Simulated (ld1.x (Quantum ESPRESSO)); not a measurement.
# Logarithmic derivatives: americium, TM

* Element: Am (Z = 95)
* Generator: ld1.x (Quantum ESPRESSO) 7.5
* Type: norm-conserving Troullier–Martins (Kleinman–Bylander form)
* Functional: revPBE
* Relativity: non-relativistic
* Frozen core: [Rn] 5f6
* Valence charge: 3
* Reference configuration: 6d1 7s1 7p0 (charge +1)
* Partial waves: 7s (bound): rc 3.40 bohr; 6d (bound): rc 2.15 bohr; 7p (bound, empty): rc 3.80 bohr
* Local potential: the p channel
* Core correction: Bessel-smoothed model core inside 2.15 bohr

The phase is arctan(r·u′/u) with u = r·R(r), unwrapped; energies in Ry, scanned from -3 to 5 Ry. A pole is an energy at which the radial function vanishes at the test radius. The pseudo phase is shifted by a multiple of π to meet the all-electron one at the reference energy, and phase errors are pseudo minus all-electron; the curves can meet again beyond the range given. Levels narrower than the energy grid can be missing from the lists of poles.

```tsv
channel	radius (bohr)	reference energy (Ry)	poles, all-electron	poles, pseudo	unbroken range about the reference energy with phases within 0.05 rad	phase error 1 Ry above the reference energy (rad)
s	4.12	-0.59	0.32, 4.27	-0.23, 0.70, 4.33	below -0.4	-3.062
p	4.12	-0.39	-2.15, 0.93	0.62, 2.70	-2.0 to 0.3	-0.069
d	4.12	-0.66	-0.49, 2.24	-0.47, 3.40	below -0.1	+0.183
```

Note: ghost state, extra bound levels that the all-electron valence spectrum of the same l lacks: s at -3.2 eV. A true bound ghost makes a file unfit for plane-wave use.

Phases in the d channel:

```json
{"E (Ry)": "-3.00", "all-electron": "1.417", "pseudo": "1.418"}
{"E (Ry)": "-2.76", "all-electron": "1.409", "pseudo": "1.410"}
{"E (Ry)": "-2.52", "all-electron": "1.399", "pseudo": "1.401"}
{"E (Ry)": "-2.28", "all-electron": "1.387", "pseudo": "1.390"}
{"E (Ry)": "-2.04", "all-electron": "1.372", "pseudo": "1.376"}
{"E (Ry)": "-1.80", "all-electron": "1.353", "pseudo": "1.357"}
{"E (Ry)": "-1.56", "all-electron": "1.325", "pseudo": "1.331"}
{"E (Ry)": "-1.32", "all-electron": "1.280", "pseudo": "1.289"}
{"E (Ry)": "-1.08", "all-electron": "1.186", "pseudo": "1.200"}
{"E (Ry)": "-0.84", "all-electron": "0.756", "pseudo": "0.788"}
{"E (Ry)": "-0.60", "all-electron": "-1.379", "pseudo": "-1.376"}
{"E (Ry)": "-0.36", "all-electron": "-1.670", "pseudo": "-1.651"}
{"E (Ry)": "-0.12", "all-electron": "-1.787", "pseudo": "-1.748"}
{"E (Ry)": "0.12", "all-electron": "-1.908", "pseudo": "-1.825"}
{"E (Ry)": "0.36", "all-electron": "-2.119", "pseudo": "-1.918"}
{"E (Ry)": "0.60", "all-electron": "-2.708", "pseudo": "-2.069"}
{"E (Ry)": "0.84", "all-electron": "-3.841", "pseudo": "-2.385"}
{"E (Ry)": "1.08", "all-electron": "-4.324", "pseudo": "-3.134"}
{"E (Ry)": "1.32", "all-electron": "-4.500", "pseudo": "-3.939"}
{"E (Ry)": "1.56", "all-electron": "-4.589", "pseudo": "-4.288"}
{"E (Ry)": "1.80", "all-electron": "-4.644", "pseudo": "-4.444"}
{"E (Ry)": "2.04", "all-electron": "-4.685", "pseudo": "-4.530"}
{"E (Ry)": "2.28", "all-electron": "-4.718", "pseudo": "-4.586"}
{"E (Ry)": "2.52", "all-electron": "-4.747", "pseudo": "-4.625"}
{"E (Ry)": "2.76", "all-electron": "-4.776", "pseudo": "-4.654"}
{"E (Ry)": "3.00", "all-electron": "-4.809", "pseudo": "-4.679"}
{"E (Ry)": "3.24", "all-electron": "-4.849", "pseudo": "-4.699"}
{"E (Ry)": "3.48", "all-electron": "-4.906", "pseudo": "-4.718"}
{"E (Ry)": "3.72", "all-electron": "-5.005", "pseudo": "-4.736"}
{"E (Ry)": "3.96", "all-electron": "-5.236", "pseudo": "-4.754"}
{"E (Ry)": "4.20", "all-electron": "-6.080", "pseudo": "-4.774"}
{"E (Ry)": "4.44", "all-electron": "-7.219", "pseudo": "-4.796"}
{"E (Ry)": "4.68", "all-electron": "-7.537", "pseudo": "-4.823"}
{"E (Ry)": "4.92", "all-electron": "-7.656", "pseudo": "-4.860"}
```

The phases are scanned on a grid, which can step over a narrow ghost, so a range of agreement may be shorter than given.

Time and hardware: the calculation behind this took 5.4 s on one thread (processor not recorded).
